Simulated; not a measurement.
All-electron atom: Rg in [Rn] 5f14 6d10 7s1 (a chosen configuration; the ground configuration is not known).

All-electron calculation, Dirac Kohn-Sham, PW91, spin-unpolarised, spherical densities, finite nucleus; Fermi nuclear charge, rms radius 6.05 fm (estimated from 0.836 A^(1/3) + 0.57 fm). Program: a radial shooting solver on a logarithmic mesh with Libxc functionals.

Energy parts (eV):
total: -1257180.41
kinetic: 1775866.26
electron-nucleus: -3464518.93
Hartree: 450344.26
exchange-correlation: -18872.00

Orbitals (lengths in bohr, moments of r in powers of bohr; r(90%) holds 90 % of the orbital's charge):
orbital  occ.  eigenvalue (eV)  r(90%)       <r>       <r^4>      <r^2>  small-component weight
1s1/2       2        -186723.6  0.0190  0.009997   6.626e-08  0.0001456                2.01e-01
2s1/2       2        -37757.59  0.0662   0.04099   7.992e-06   0.002070                4.95e-02
2p1/2       2        -36798.74  0.0559   0.03187   4.172e-06   0.001336                5.02e-02
2p3/2       4        -26497.76  0.0735   0.04508  0.00001222   0.002484                3.81e-02
3s1/2       2        -10080.28   0.162    0.1085   0.0002878    0.01367                1.74e-02
3p1/2       2        -9605.114   0.154    0.1003   0.0002319    0.01193                1.75e-02
3p3/2       4        -7120.977   0.186    0.1239   0.0005027    0.01790                1.39e-02
3d3/2       4        -6368.095   0.165    0.1056   0.0003029    0.01311                1.38e-02
3d5/2       6        -5938.550   0.173    0.1120   0.0003688    0.01463                1.30e-02
4s1/2       2        -2855.630   0.334    0.2330    0.005420    0.06154                6.76e-03
4p1/2       2        -2622.517   0.332    0.2284    0.005219    0.05968                6.69e-03
4p3/2       4        -1917.862   0.391    0.2715     0.01015    0.08383                5.30e-03
4d3/2       4        -1552.994   0.388    0.2630    0.009653    0.07971                5.07e-03
4d5/2       6        -1438.029   0.404    0.2745     0.01134    0.08661                4.79e-03
4f5/2       6        -958.8665   0.387    0.2539    0.009365    0.07446                4.43e-03
4f7/2       8        -925.1899   0.394    0.2593     0.01009    0.07750                4.31e-03
5s1/2       2        -727.1224   0.651    0.4622     0.07943     0.2392                2.54e-03
5p1/2       2        -623.3363   0.667    0.4699     0.08691     0.2483                2.43e-03
5p3/2       4        -423.4191   0.786    0.5552      0.1686     0.3460                1.87e-03
5d3/2       4        -271.7183   0.849    0.5887      0.2264     0.3929                1.63e-03
5d5/2       6        -243.2565   0.886    0.6146      0.2690     0.4280                1.52e-03
6s1/2       2        -124.8392    1.34    0.9543       1.451      1.015                7.35e-04
6p1/2       2         -88.1831    1.46     1.023       1.980      1.171                6.40e-04
5f5/2       6         -65.5771    1.09    0.7232      0.6318     0.6100                1.08e-03
5f7/2       8         -59.7510    1.12    0.7411      0.7020     0.6410                1.04e-03
6p3/2       4         -48.2237    1.82     1.266       4.799      1.801                4.22e-04
7s1/2       1          -8.4602    3.81     2.576       92.94      7.569                9.52e-05
6d3/2       4          -8.2332    2.70     1.761       24.92      3.648                2.18e-04
6d5/2       6          -5.5072    3.03     1.944       40.88      4.514                1.80e-04
7p1/2       0          -2.4324    5.62     3.576       426.9      15.13                4.63e-05

The highest occupied level is 6d5/2 at -5.507 eV. The density falls to 0.001 e/bohr^3 at r = 4.37 bohr. Summed over all electrons, <r^2> = 78.87 bohr^2, which gives a Langevin (diamagnetic) susceptibility term of -62.5 x 10^-6 cm^3/mol. The electron density at the nucleus is 3.199e+07 e/bohr^3.

Time and hardware: the run behind this needed 0.26 s on one thread (processor not recorded).
